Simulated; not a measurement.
**Relative stability**

Two relaxed structures of C4H3B, singlet (PBE0-D4/def2-TZVP; forces vanish, vibrations not checked).

A:

```json
{"atom": "B1", "x (Å)": "-1.5626", "y (Å)": "-0.7557", "z (Å)": "0.1786"}
{"atom": "C2", "x (Å)": "-1.6954", "y (Å)": "-1.6295", "z (Å)": "-0.9791"}
{"atom": "C3", "x (Å)": "-0.5593", "y (Å)": "-0.9236", "z (Å)": "-1.1576"}
{"atom": "C4", "x (Å)": "-0.2928", "y (Å)": "0.0042", "z (Å)": "-0.0642"}
{"atom": "C5", "x (Å)": "0.6324", "y (Å)": "0.8900", "z (Å)": "0.2521"}
{"atom": "H6", "x (Å)": "0.5616", "y (Å)": "1.4554", "z (Å)": "1.1723"}
{"atom": "H7", "x (Å)": "-2.2296", "y (Å)": "-2.3843", "z (Å)": "-1.5255"}
{"atom": "H8", "x (Å)": "1.4786", "y (Å)": "1.0681", "z (Å)": "-0.4007"}
```

B:

```
8
angstrom
B -3.0518 -2.1768 -0.0806
C -1.9136 -1.4399 -0.0555
C -0.8340 -0.7402 -0.0311
C 0.2309 -0.0494 -0.0066
C 1.3312 0.6639 0.0201
H -4.0351 -2.8129 -0.1020
H 2.0310 0.6015 0.8510
H 1.5891 1.3468 -0.7868
```

Computed with an electronic-structure code (basis: def2-TZVPP); correlated methods freeze the cores. B3LYP uses VWN-RPA correlation.

Which structure is lower at CCSD(T), and by how much? (An estimate is asked for; the value comes from the calculation.)

Computed: A, by 8.31 kcal/mol (electronic energy, against the other). By their contacts, A is C₄H₃B ([CH2][C]1[B]2[CH][C]21) and B is C₄H₃B ([BH][C][C][C][CH2]).

Do the other methods give the same order? (Judge from chemistry; the calculation decides.)

Computed: Not all: B3LYP-D4 gives the other order.

```
   method  E(B) − E(A) (kcal/mol)
   PBE-D4                    3.28
r2SCAN-D4                    4.07
  PBE0-D4                    7.47
 B3LYP-D4                   -1.95
  wB97M-V                    8.98
       HF                    1.28
      MP2                   12.07
     CCSD                    8.12
  CCSD(T)                    8.31
```

T1 diagnostic: at most 0.018. The restricted Hartree–Fock reference is unstable towards an unrestricted one at one or more of these structures.

Labels in which every atom is bracketed show which atoms are joined, not bond orders.

For scale, one of the runs: CCSD(T)/def2-TZVPP, 197 basis functions, launched by `dft run in.yaml --threads 2 --pin off --events-out ev --progress --plain --max-ram 4352MiB`. Time: 84 s of wall clock on 2 CPU threads of an Arm Neoverse V1; the host was shared. Peak host memory: 2.4 GiB.
